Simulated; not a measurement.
Input:

```yaml
accuracy: low
crystal:
  lattice:
    - [5.727565, 0.0, 0.0]
    - [4.295674, 7.440325, 0.0]
    - [0.0, 0.0, 16.676537]
  atoms:
    - { symbol: Al, position: [0.1666667, 0.1111111, 0.0599645] }
    - { symbol: Al, position: [0.6666667, 0.1111111, 0.0599645] }
    - { symbol: Al, position: [0.1666667, 0.4444444, 0.0599645] }
    - { symbol: Al, position: [0.6666667, 0.4444444, 0.0599645] }
    - { symbol: Al, position: [0.1666667, 0.7777778, 0.0599645] }
    - { symbol: Al, position: [0.6666667, 0.7777778, 0.0599645] }
    - { symbol: Al, position: [-0.1666667, 0.2222222, 0.2001776] }
    - { symbol: Al, position: [0.3333333, 0.2222222, 0.2001776] }
    - { symbol: Al, position: [-0.1666667, 0.5555556, 0.2001776] }
    - { symbol: Al, position: [0.3333333, 0.5555556, 0.2001776] }
    - { symbol: Al, position: [-0.1666667, 0.8888889, 0.2001776] }
    - { symbol: Al, position: [0.3333333, 0.8888889, 0.2001776] }
    - { symbol: Al, position: [0.0, 0.0, 0.3403906] }
    - { symbol: Al, position: [0.5, 0.0, 0.3403906] }
    - { symbol: Al, position: [0.0, 0.3333333, 0.3403906] }
    - { symbol: Al, position: [0.5, 0.3333333, 0.3403906] }
    - { symbol: Al, position: [0.0, 0.6666667, 0.3403906] }
    - { symbol: Al, position: [0.5, 0.6666667, 0.3403906] }
    - { symbol: Si, position: [0.2327578, 0.6661467, 0.4585207] }
    - { symbol: Cl, position: [0.2170323, 0.8648588, 0.5333564] }
    - { symbol: Cl, position: [0.2484833, 0.4674345, 0.5333564] }
basis:
  ecutwfc: 420.0
kpoints:
  mp_grid: { grid: [3, 2, 1] }
hamiltonian:
  xc: pbesol
  pseudopotentials: { kind: paw, paw: { folder: soft_1 } }
scf:
  occupations: { method: fermi_dirac, width: 0.05 }
  lower_state_search: "off"
relax:
  f_tol: 0.08
  max_steps: 25
  adjacent_minimum: "off"
  constraints: [{ sites: [0, 1, 2, 3, 4, 5] }]
```

Command:

```bash
$ dft run input.yaml --threads 1 --pin off --max-ram 3072MiB --backend cpu --events-out ev --progress --plain --runs-dir out
```

Hardware: 1 thread of Arm Neoverse V1, with other jobs on the host.

Roughly how long does this run take, and how much memory?

100 s, with a peak of 0.69 GiB, for 8 ionic steps.
